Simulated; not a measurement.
Reactions of C2H7FO2SeZr (`C[O][Zr]([OH])([F])[Se]C`).

Gas-phase electronic energies from the program, PBE0-D4/def2-TZVP geometries. CCSD(T)/CBS is the MP2 limit (def2-TZVPP, def2-QZVPP) plus CCSD(T) − MP2 in def2-TZVPP, frozen cores. This one scheme is used for every species. Functionals use def2-TZVPP. def2 core potentials past Kr. For Se, Zr outer-core shells are correlated without core-valence functions, which leaves a few kJ/mol of doubt a bond. Scalar relativity is left out up to krypton. Each species was taken in one conformer, which may not be the lowest.

| reaction | ωB97M-V (kJ/mol) | PBE-D4 (kJ/mol) | CCSD/CBS(def2) (kJ/mol) | CCSD(T)/CBS(def2) (kJ/mol) |
| --- | --- | --- | --- | --- |
| `C[O][Zr]([OH])([F])[Se]C` + `C#C` → `C#[C][Zr]([OH])([F])[O]C` + `C[SeH]` | 62 | 65 | 65 | 67 |
| `C[O][Zr]([OH])([F])[Se]C` + NH₃ → `C[O][Zr]([NH2])([OH])[F]` + `C[SeH]` | 38 | 44 | 40 | 45 |
| `C[O][Zr]([OH])([F])[Se]C` + `CC(N)=O` → `C[Se]C(C)=O` + `C[O][Zr]([NH2])([OH])[F]` | 74 | 68 | 71 | 70 |
| `C[O][Zr]([OH])([F])[Se]C` + `CCNC` → `CC[N](C)[Zr]([OH])([F])[O]C` + `C[SeH]` | 33 | 34 | 34 | 33 |

Largest T1 diagnostic: 0.017, for `C#[C][Zr]([OH])([F])[O]C`.

Wall times of runs on species here: PBE0-D4/def2-TZVP vibrational analysis (7 runs), 6 s to 2.5 min each. They ran on 2 to 4 threads of AMD EPYC 7R13 or Arm Neoverse V1 (where recorded), plus one NVIDIA H100 GPU for 2 of the runs. Some shared hosts and GPUs; development build.
